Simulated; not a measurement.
Gd46+, configuration [Ar].

All-electron calculation, non-relativistic Kohn-Sham, PBE, spin-polarised, spherical densities, point nucleus; relativity is left out, which matters for an element this heavy. Program: a radial shooting solver on a logarithmic mesh with Libxc functionals.

Energy parts (hartree):
| part | energy |
|---|---|
| total | -8918.1789 |
| kinetic | 8917.3211 |
| electron-nucleus | -18873.1862 |
| Hartree | 1175.9978 |
| exchange-correlation | -138.3116 |

Orbitals (lengths in bohr, moments of r in powers of bohr; r(90%) holds 90 % of the orbital's charge):
| orbital | occ. | eigenvalue (hartree) | r(90%) |
|---|---|---|---|
| 1s | 2 | -1836.542 | 0.0421 |
| 2s | 2 | -378.7082 | 0.153 |
| 2p | 6 | -366.4368 | 0.136 |
| 3s | 2 | -147.8597 | 0.347 |
| 3p | 6 | -143.1018 | 0.336 |

The highest occupied level is 3p at -3894.0 eV. The density falls to 0.001 e/bohr^3 at r = 0.69 bohr. The electron density at the nucleus is 1.868e+05 e/bohr^3. Summed over all electrons, <r^2> = 0.5655 bohr^2, which gives a Langevin (diamagnetic) susceptibility term of -0.448 x 10^-6 cm^3/mol.

The calculation behind this took 0.1 s of wall time on one thread (processor not recorded).
